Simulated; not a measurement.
Program: an electronic-structure code.

Input:

```yaml
accuracy: low
crystal:
  lattice:
    - [0.0, 5.43, 5.43]
    - [5.43, 0.0, 5.43]
    - [5.43, 5.43, 0.0]
  atoms:
    - { symbol: Si, position: [-0.03614568, 0.04153885, 0.01888334] }
    - { symbol: Si, position: [0.13590902, 0.14111747, 0.09307822] }
    - { symbol: Si, position: [-0.02160303, 0.02740371, 0.52103209] }
    - { symbol: Si, position: [0.13091432, 0.13618105, 0.6571757] }
    - { symbol: Si, position: [-0.01182412, 0.50929667, -0.00999549] }
    - { symbol: Si, position: [0.07624244, 0.65258896, 0.12374991] }
    - { symbol: Si, position: [0.01479768, 0.50885493, 0.50071036] }
    - { symbol: Si, position: [0.10871499, 0.67990799, 0.60573958] }
    - { symbol: Si, position: [0.5172896, 0.01006042, -0.00066074] }
    - { symbol: Si, position: [0.58881017, 0.20778381, 0.08037764] }
    - { symbol: Si, position: [0.48163541, -0.00842244, 0.46272208] }
    - { symbol: Si, position: [0.57010006, 0.14031316, 0.6076679] }
    - { symbol: Si, position: [0.45367669, 0.57017396, -0.01202121] }
    - { symbol: Si, position: [0.5959265, 0.6620742, 0.1217662] }
    - { symbol: Si, position: [0.48430367, 0.5085058, 0.51117651] }
    - { symbol: Si, position: [0.64233628, 0.64393853, 0.59984511] }
    - { symbol: "N", position: [0.33950296, 0.12439562, 0.83287094], spin: 1.0 }
magnetization:
  spin_polarized: true
basis:
  ecutwfc: 420.0
kpoints:
  mp_grid: { grid: [2, 2, 2] }
hamiltonian:
  xc: pbe
  dispersion: d3bj
scf:
  occupations: { method: fermi_dirac, width: 0.05 }
  lower_state_search: "off"
  max_iter: 50
md:
  timestep: 1
  n_steps: 25
  ensemble: nvt_langevin
  temperature: 1680.0
  initial_velocities: maxwell_boltzmann
  seed: 701962
  temperature_schedule: [{ n_steps: 500, end_temperature: 100.0 }]
```

Run as:

```bash
$ dft run input.yaml --threads 1 --pin off --max-ram 3072MiB --backend cpu --events-out ev --progress --plain --runs-dir out
```

**Question.** What happens when this is run?

**Answer.** The input was rejected before any iteration.

```
Error: invalid value for `md.temperature_schedule`: takes 500 steps (the sum of its n_steps), more than the run's md.n_steps: 25 — raise that, or shorten the schedule
```

Cost: the PBE-D3(BJ) dynamics run behind this (17 atoms in its input) lasted 0.05 s of wall time on one thread of Arm Neoverse V1, with a peak memory of 0.072 GiB. The host was shared with other jobs. The program was a development build.
